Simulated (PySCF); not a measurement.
## TDDFT excited states: C6H13N

Species: C₆H₁₃N.
SMILES: `CC[C@H](C)N1CC1`

Method used: TDDFT wB97X-D/def2-SVPD, vertical, gas phase, core orbitals frozen in the response in PySCF 2.14.0, density-fitted response routines. The structure is a single PBE0-D3(BJ)/def2-SVP conformer in the gas phase; no vibrational or solvent corrections. Torsions of this conformer, `[CH3:1][CH2:2][C@H:3]([CH3:4])[N:5]1[CH2:6][CH2:7]1`: C1–C2–C3–C4 -63°, C2–C3–N5–C6 -83°.

```json
{"state": "S1", "E (eV)": "7.14", "E (kJ/mol)": "689", "λ (nm)": "173.7", "f": "0.045", "main configurations (H = HOMO, L = LUMO)": "H→L (62%), H→L+1 (31%)"}
{"state": "S2", "E (eV)": "7.47", "E (kJ/mol)": "721", "λ (nm)": "165.9", "f": "0.0021", "main configurations (H = HOMO, L = LUMO)": "H→L+2 (82%)"}
{"state": "S3", "E (eV)": "7.67", "E (kJ/mol)": "740", "λ (nm)": "161.6", "f": "0.074", "main configurations (H = HOMO, L = LUMO)": "H→L+3 (82%)"}
{"state": "S4", "E (eV)": "7.86", "E (kJ/mol)": "758", "λ (nm)": "157.7", "f": "0.031", "main configurations (H = HOMO, L = LUMO)": "H→L+1 (48%), H→L (19%), H→L+4 (17%)"}
{"state": "S5", "E (eV)": "8.40", "E (kJ/mol)": "810", "λ (nm)": "147.6", "f": "0.013", "main configurations (H = HOMO, L = LUMO)": "H→L+6 (30%), H→L+10 (22%), H→L+4 (16%)"}
{"state": "S6", "E (eV)": "8.57", "E (kJ/mol)": "827", "λ (nm)": "144.6", "f": "0.012", "main configurations (H = HOMO, L = LUMO)": "H→L+8 (55%), H→L+9 (17%)"}
{"state": "S7", "E (eV)": "8.85", "E (kJ/mol)": "854", "λ (nm)": "140.1", "f": "0.028", "main configurations (H = HOMO, L = LUMO)": "H→L+6 (36%), H→L+4 (26%), H→L+3 (11%)"}
{"state": "S8", "E (eV)": "9.00", "E (kJ/mol)": "869", "λ (nm)": "137.7", "f": "0.041", "main configurations (H = HOMO, L = LUMO)": "H→L+5 (57%), H→L+4 (16%)"}
{"state": "S9", "E (eV)": "9.09", "E (kJ/mol)": "877", "λ (nm)": "136.4", "f": "0.0062", "main configurations (H = HOMO, L = LUMO)": "H-1→L (83%)"}
{"state": "S10", "E (eV)": "9.17", "E (kJ/mol)": "885", "λ (nm)": "135.2", "f": "0.022", "main configurations (H = HOMO, L = LUMO)": "H→L+7 (64%), H→L+5 (10%)"}
```

Triplets (Tamm–Dancoff): T1 7.02 eV, H→L (60%), H→L+1 (30%); T2 7.33 eV, H→L+2 (64%), H→L+8 (16%); T3 7.58 eV, H→L+3 (74%), H→L+4 (10%); T4 7.73 eV, H→L+1 (46%), H→L (15%), H→L+4 (12%).

The lowest singlet lies at 7.14 eV (174 nm, vacuum ultraviolet) and is of moderate strength; its leading configuration is HOMO→LUMO (62%). The most intense listed level is S3 at 7.67 eV (162 nm, f = 0.074), 0.53 eV above S1. Löwdin shares by element: HOMO nitrogen 54%, carbon 30% or more (atoms not listed hold the other 16%); LUMO carbon 38% or more (atoms not listed hold the other 62%). Orbital energies (eV): HOMO-3 -11.14, HOMO-2 -10.96, HOMO-1 -10.63, HOMO -8.64, LUMO 2.46, LUMO+1 2.86, LUMO+2 2.90. The oscillator strengths of these states sum to 0.274; summed over the whole spectrum of an exact calculation they would give the number of electrons, 56 (Thomas–Reiche–Kuhn). The listed states span 2.03 eV, and the widest gap between neighbours is 0.54 eV (S4 to S5). From S7 up the states lie above the vertical ionisation energy of 8.83 eV (ΔSCF), that is within the continuum, which a finite basis only mimics. Only the lowest 10 singlets were computed, as vertical energies without vibronic structure.

Time: 1.9 min wall. Hardware: Arm Neoverse V1, one thread, no GPU (shared host).
